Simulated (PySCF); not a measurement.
Al(Me)(OH)2(OH2) (CH7AlO3), SMILES O.[Al]([CH3])([OH])[OH] (of its parts, which are bonded in the computed structure), neutral, multiplicity 1.

Coordinates come from a PBE0-D3(BJ)/def2-SVP optimisation. One conformer was computed; it need not be the lowest.

The numbers are results of PySCF with TDA-PBE/def2-SVPD, not measurements.

Vertical excitations. 

```csv
state,energy (eV),λ (nm),f,main pairs
S1,5.45,228,0.096,HOMO→LUMO 99 %
S2,5.60,221,0.014,HOMO−1→LUMO 100 %
S3,6.27,198,0.020,HOMO−2→LUMO 98 %
S4,6.41,193,0.011,"HOMO→LUMO+1 68 %, HOMO−3→LUMO 31 %"
S5,6.44,193,0.034,"HOMO−3→LUMO 66 %, HOMO→LUMO+1 30 %"
S6,6.67,186,0.000,"HOMO−1→LUMO+1 60 %, HOMO→LUMO+2 38 %"
S7,6.70,185,0.026,"HOMO→LUMO+2 60 %, HOMO−1→LUMO+1 37 %"
S8,7.00,177,0.026,HOMO−1→LUMO+2 95 %
S9,7.20,172,0.028,HOMO−4→LUMO 86 %
S10,7.24,171,0.006,HOMO→LUMO+3 88 %
T1,5.21,238,0,HOMO→LUMO 100 %
T2,5.49,226,0,HOMO−1→LUMO 100 %
T3,6.12,203,0,HOMO−2→LUMO 99 %
T4,6.26,198,0,HOMO→LUMO+1 98 %
```
Triplets are in the Tamm–Dancoff approximation.
